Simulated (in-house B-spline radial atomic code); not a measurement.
Xe III (Xe2+): [Kr] 4d10 5s2 5p4

Level of theory: non-relativistic BHandHLYP, spin-polarised, spherical fractional occupations, point nucleus; calculated with a B-spline radial code for spherical atoms.

Effective charges: Z_r = [3n² - l(l+1)]/(2<r>) from the radius, Z_e = n√(-2ε) from the energy, and Slater's rules. Values are occupation-weighted means over spin.

```json
{"shell": "1s", "electrons": "2", "ε (eV)": "-33145", "<r> (bohr)": "0.02814", "Z_r": "53.30", "Z_e": "49.36", "Slater": "53.70"}
{"shell": "2s", "electrons": "2", "ε (eV)": "-5094.7", "<r> (bohr)": "0.1209", "Z_r": "49.61", "Z_e": "38.70", "Slater": "49.85"}
{"shell": "2p", "electrons": "6", "ε (eV)": "-4790.5", "<r> (bohr)": "0.103", "Z_r": "48.52", "Z_e": "37.53", "Slater": "49.85"}
{"shell": "3s", "electrons": "2", "ε (eV)": "-1078.1", "<r> (bohr)": "0.3196", "Z_r": "42.24", "Z_e": "26.70", "Slater": "42.75"}
{"shell": "3p", "electrons": "6", "ε (eV)": "-948.45", "<r> (bohr)": "0.3101", "Z_r": "40.32", "Z_e": "25.05", "Slater": "42.75"}
{"shell": "3d", "electrons": "10", "ε (eV)": "-708.88", "<r> (bohr)": "0.2808", "Z_r": "37.40", "Z_e": "21.65", "Slater": "32.85"}
{"shell": "4s", "electrons": "2", "ε (eV)": "-219.61", "<r> (bohr)": "0.7455", "Z_r": "32.19", "Z_e": "16.07", "Slater": "26.25"}
{"shell": "4p", "electrons": "6", "ε (eV)": "-172.34", "<r> (bohr)": "0.777", "Z_r": "29.60", "Z_e": "14.24", "Slater": "26.25"}
{"shell": "4d", "electrons": "10", "ε (eV)": "-90.445", "<r> (bohr)": "0.8684", "Z_r": "24.18", "Z_e": "10.31", "Slater": "14.85"}
{"shell": "5s", "electrons": "2", "ε (eV)": "-40.971", "<r> (bohr)": "1.866", "Z_r": "20.10", "Z_e": "8.68", "Slater": "8.95"}
{"shell": "5p", "electrons": "4", "ε (eV)": "-28.684", "<r> (bohr)": "2.122", "Z_r": "17.20", "Z_e": "7.26", "Slater": "8.95"}
```

The least bound orbital is 5p down at -24.78 eV, and it is also the most diffuse (<r> = 2.172 bohr).

Caution: exact exchange at fractional occupations of open shells leaves self-interaction of up to several eV.

Timing: the run behind this took 0.37 s on one thread (processor not recorded).
